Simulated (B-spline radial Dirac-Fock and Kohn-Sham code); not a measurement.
# Ionisation of each subshell: Th⁴⁺

System: Th⁴⁺ in the configuration [Xe] 4f14 5d10 6s2 6p6, inside a Watson sphere of charge -4 and radius 2.2 Å (a model of the Madelung potential; inside it an electron's potential energy is raised by 26.2 eV); nuclear rms radius 5.7848 fm (A = 232).

Calculated with an atomic code on a B-spline grid, using Dirac-Fock (average of configuration) total-energy differences with a finite nucleus, the Breit interaction including its frequency dependence, and self-energy and vacuum-polarisation corrections. Correlation energy is missing from these numbers. Energies are counted from the vacuum level.

All terms are in eV, carry their sign (relaxation lowers the binding energy) and add up to the binding energy; ⟨r⟩ is the mean radius of the orbital in the initial state.

| subshell | −ε (Koopmans) | relaxation | Breit | QED | binding energy | ⟨r⟩ (bohr) |
| --- | --- | --- | --- | --- | --- | --- |
| 1s | 110442.3 | -100.67 | -444.46 | -236.80 | 109660.4 | 0.014 |
| 2s | 20648.2 | -59.41 | -54.39 | -38.59 | 20495.8 | 0.058 |
| 2p1/2 | 19868.5 | -65.10 | -90.03 | -2.59 | 19710.8 | 0.048 |
| 2p3/2 | 16431.4 | -59.42 | -48.90 | -4.88 | 16318.2 | 0.057 |
| 3s | 5261.6 | -32.54 | -10.55 | -9.06 | 5209.5 | 0.152 |
| 3p1/2 | 4908.6 | -34.08 | -17.93 | -0.86 | 4855.8 | 0.143 |
| 3p3/2 | 4112.9 | -30.97 | -9.01 | -1.28 | 4071.7 | 0.161 |
| 3d3/2 | 3552.8 | -34.60 | -7.80 | 0.66 | 3511.0 | 0.139 |
| 3d5/2 | 3390.8 | -33.56 | -5.08 | 0.26 | 3352.4 | 0.144 |
| 4s | 1372.6 | -13.80 | -2.30 | -2.36 | 1354.1 | 0.331 |
| 4p1/2 | 1213.6 | -13.93 | -4.06 | -0.16 | 1195.4 | 0.330 |
| 4p3/2 | 1005.9 | -12.30 | -1.70 | -0.27 | 991.6 | 0.365 |
| 4d3/2 | 750.3 | -12.52 | -1.18 | 0.21 | 736.8 | 0.363 |
| 4d5/2 | 711.6 | -12.04 | -0.54 | 0.11 | 699.1 | 0.374 |
| 4f5/2 | 375.0 | -12.71 | 0.13 | 0.18 | 362.6 | 0.367 |
| 4f7/2 | 365.3 | -12.45 | 0.41 | 0.15 | 353.4 | 0.372 |
| 5s | 321.3 | -4.46 | -0.43 | -0.55 | 315.9 | 0.702 |
| 5p1/2 | 258.2 | -4.24 | -0.78 | 0.00 | 253.2 | 0.733 |
| 5p3/2 | 210.8 | -3.60 | -0.24 | -0.03 | 206.9 | 0.807 |
| 5d3/2 | 114.7 | -3.07 | -0.07 | 0.06 | 111.6 | 0.913 |
| 5d5/2 | 107.6 | -2.89 | 0.04 | 0.04 | 104.7 | 0.941 |
| 6s | 61.92 | -0.69 | -0.07 | -0.11 | 61.05 | 1.543 |
| 6p1/2 | 41.07 | -0.64 | -0.13 | 0.00 | 40.31 | 1.688 |
| 6p3/2 | 31.98 | -0.47 | -0.03 | 0.00 | 31.48 | 1.869 |

For the deepest level, K (1s), the Breit terms make up -0.405 % of the binding energy, QED -0.216 % and orbital relaxation -0.092 %.
